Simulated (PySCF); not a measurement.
**Cost of excited-state runs on `CO[C@@H]1C=C[C@H](F)CO1`, C6H9FO2**

Cartesian coordinates in Å; atom numbers follow the order of the lines, from 1:
```xyz
18

C     2.622    0.743    0.193
O     1.644   -0.182   -0.233
C     0.585   -0.348    0.672
C    -0.220   -1.525    0.188
C    -1.456   -1.390   -0.261
C    -2.123   -0.048   -0.290
F    -2.901    0.073   -1.424
C    -1.053    1.046   -0.272
O    -0.181    0.823    0.816
H     3.348    0.806   -0.614
H     2.181    1.727    0.377
H     3.112    0.394    1.109
H     0.980   -0.540    1.686
H     0.293   -2.472    0.198
H    -2.035   -2.223   -0.628
H    -2.809    0.063    0.562
H    -0.504    1.026   -1.222
H    -1.490    2.035   -0.120
```

PySCF with density fitting, on 1 thread of an Arm Neoverse V1, shared host. Command: `OMP_NUM_THREADS=1 python excited_run.py task.json out`

Task: How long does this run take, and how much memory?
- magnetisability and related constants, PBE/pcSseg-1; writes grids

Result: 
| run | level | basis functions | wall time | peak memory (GiB) |
| --- | --- | --- | --- | --- |
| magnetisability and related constants | PBE/pcSseg-1 | 198 | 66 s | 0.69 |

Times from a shared host are rough.
